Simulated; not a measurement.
A CCSD(T) single point on CH₅ClFNOSi, SMILES `CN[Si](O)(F)Cl`.

```yaml
crystal:
  periodic: [false, false, false]
  atoms:
    - {symbol: C, position_ang: [-1.520742, -0.224330, -0.105066]}
    - {symbol: N, position_ang: [-0.343573, 0.573616, -0.392520]}
    - {symbol: Si, position_ang: [1.176090, 0.288331, 0.281579]}
    - {symbol: O, position_ang: [1.722438, -1.207053, -0.034269]}
    - {symbol: F, position_ang: [2.124921, 1.412572, -0.313471]}
    - {symbol: Cl, position_ang: [1.272615, 0.434259, 2.310815]}
    - {symbol: H, position_ang: [-1.220067, -1.244849, 0.140286]}
    - {symbol: H, position_ang: [-2.101076, 0.161097, 0.740321]}
    - {symbol: H, position_ang: [-2.175683, -0.278428, -0.978480]}
    - {symbol: H, position_ang: [-0.547786, 1.518431, -0.678612]}
    - {symbol: H, position_ang: [1.678363, -1.490648, -0.949882]}
basis:
  gaussian: {orbitals: def2-TZVPP}
correlation: {method: ccsd_t}
```

```sh
$ dft run in.yaml --threads 4 --pin off --events-out ev --progress --plain --max-ram 10444MiB
```

The program prints (abridged):

```
Functional definition: HF
1671 factors; integrals over basis functions are off by at most 1.1e-3 eV
mean field evaluation 1: about -27705.2441 eV, gradient 5.0e1 eV
mean field evaluation 2: about -27705.5384 eV, gradient 5.0e1 eV
mean field evaluation 4: about -27710.0528 eV, gradient 3.6e0 eV
mean field evaluation 8: about -27710.1125 eV, gradient 2.9e-1 eV
mean field -27710.11275028 eV, -1018.3278609837 hartree, gradient 2.9e-6 eV, S^2 0.000000; 0 other end points of the search recorded, 0 dependent functions left out
14 core orbitals not correlated: weight in the atoms' cores, before any rotation towards them, 1.000 or more for the frozen orbitals, at most 0.000 for the correlated occupied ones
reference -27710.11275028 eV, -1018.3278609837 hartree; 19, 19 occupied and 245, 245 virtual orbitals, 1671 factors
second order -31.98371797 eV of doubles, -0.00000000 eV of singles
cycle   1  -32.26254402 eV  change   -2.8e-1 eV  update   1.1e-1
cycle   2  -32.90242155 eV  change   -6.4e-1 eV  update   2.9e-2
cycle   3  -33.04140357 eV  change   -1.4e-1 eV  update   1.4e-2
cycle   4  -33.02757637 eV  change    1.4e-2 eV  update   2.9e-3
cycle   5  -33.02640733 eV  change    1.2e-3 eV  update   1.2e-3
cycle   6  -33.02711197 eV  change   -7.0e-4 eV  update   3.6e-4
cycle   7  -33.02689287 eV  change    2.2e-4 eV  update   1.3e-4
cycle   8  -33.02683665 eV  change    5.6e-5 eV  update   3.8e-5
cycle   9  -33.02684919 eV  change   -1.3e-5 eV  update   1.4e-5
perturbative correction -1.20059764 eV, -0.0441211494 hartree
Total energy: -27744.34019710 eV, -1019.5856964543 hartree
```

Run time 4.9 min (4 threads of an Arm Neoverse V2 on a shared host); peak host memory 8 GiB.

The correlation energy is -34.227 eV, 3.5 % of it from (T); the T1 diagnostic reads 0.0103.
